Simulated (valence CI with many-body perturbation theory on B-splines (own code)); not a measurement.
Values are calculated unless marked as measured or tabulated.
## Sensitivity of CI+MBPT for I14+

Method: valence CI with perturbative core correlation (CI+MBPT): three valence electrons over a frozen Dirac-Fock core [Kr], radial functions for each j: 6 s, 6 p, 5 d, 5 f, 1 g, with the one-electron correlation potential Σ1, the two-electron term Σ2, the three-electron term Σ3, Breit, model QED; selected CI, second order for the rest, scaled by the run's own slope (own B-spline code, finite nucleus).

No measured spectrum was set against this ion. As an estimate, terms of the open shell hold to 2 to 4 % of their energy, and close levels can change places. Only levels of the ground parity were solved; by the run's estimate the other parity begins above the list, which can be wrong where configurations are misplaced.

The reference run has the lowest level 4d3 4F_3/2 and an ionisation energy of 336.317 eV. Its largest variational space holds 2844 state functions.

Names give the largest LS component (configuration and term), which can be under half, so a name can repeat, a term be missing and a line seem to break the LS rules; names also repeat where a configuration has a term twice. Letters in brackets count levels of one name in rising energy.

Changed runs:
A. correlating orbitals by l 3 3 3 3 1 → 4 4 3 0 0
B. Breit term on → off; QED terms on → off
C. selection threshold (hartree) 2e-08 → 2e-07
D. Davidson tolerance 2e-05 → 0.03 (bad on purpose)

Excitation energies of the reference run in cm⁻¹, and shifts in cm⁻¹:

```
                 Level  Reference       A       B     C     D
            4d3 4F_5/2       9731     -86    +374     0  +3.4
            4d3 4F_7/2      18194     -36    +631     0  +6.0
            4d3 4F_9/2      24390    +137    +720     0     0
            4d3 4P_3/2      27170    +560    +195  +0.1     0
            4d3 4P_1/2      30628    +465    +336  +0.1  +2.1
            4d3 2G_7/2      40038    +577    +682  +0.1  +0.1
            4d3 2H_9/2      41266    +565    +787  +0.1     0
            4d3 4P_5/2      43041    +354    +687  +0.1  +4.6
        4d3 2D_3/2 [a]      49454    +595    +708     0     0
            4d3 2P_1/2      52744    +899    +767  +0.2  +3.2
           4d3 2H_11/2      55881    +842   +1007  +0.1     0
        4d3 2D_5/2 [a]      61182    +775    +900  +0.2     0
Ionisation energy (eV)    336.317  -0.050  +0.060     0     0
```

Timing: 3 timed runs behind this took 20 to 24 s of wall time each, on one thread of AMD EPYC 9R45 (Zen 5). The hosts were shared with other jobs, which can slow a run.
